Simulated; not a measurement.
Results of a calculation; reference values are marked as such.
Ni+, 27 electrons, occupied as [Ar] 3d7 4d2 (not the ground configuration). Code: a radial shooting solver on a logarithmic mesh with Libxc functionals. Model: scalar-relativistic Kohn-Sham, Wu-Cohen GGA, spin-polarised, spherical densities, finite nucleus; open shells are filled with parallel spins first; Fermi nuclear charge, rms radius 3.7757 fm.

Normalised radial functions P(r) = r R(r), r in bohr:

```
   r/bohr * 3p up, o 4d up (the largest magnitude, 1.21, reaches the edge; | marks zero, & curves that meet)
 0.003173                             &
 0.004231                             &
 0.005599                             &
 0.007467                             &
  0.00996                             o*
  0.01318                             o*
  0.01758                             o*
  0.02326                             o *
  0.03102                             o   *
  0.04104                             o    *
  0.05474                             o       *
  0.07301                             o          *
   0.0966                             o            *
   0.1288                             |o             *
   0.1705                             |o           *
   0.2274                             | o   *
   0.3032                        *    |  o
   0.4012            *                |   o
   0.5351   *                         |   o
   0.7081  *                          |   o
   0.9444        *                    | o
     1.26                 *           o
    1.667                        *o   |
    2.223                      o     *|
    2.941                  o          *
    3.923                 o           *
     5.19                   o         *
    6.923                        o    *
    9.233                           o *
    12.22                             &
```

3p up: eigenvalue -97.704 eV, 1 radial node at r = 0.271 bohr, <r> = 0.769 bohr, 90 % of the charge inside 1.18 bohr. 4d up: eigenvalue -5.853 eV, 1 radial node at r = 1.23 bohr, <r> = 4.30 bohr, 90 % of the charge inside 6.38 bohr.

Timing: the run behind this needed 0.19 s on one thread of Intel Xeon Platinum 8375C. The host was shared with other jobs, which can slow a run.
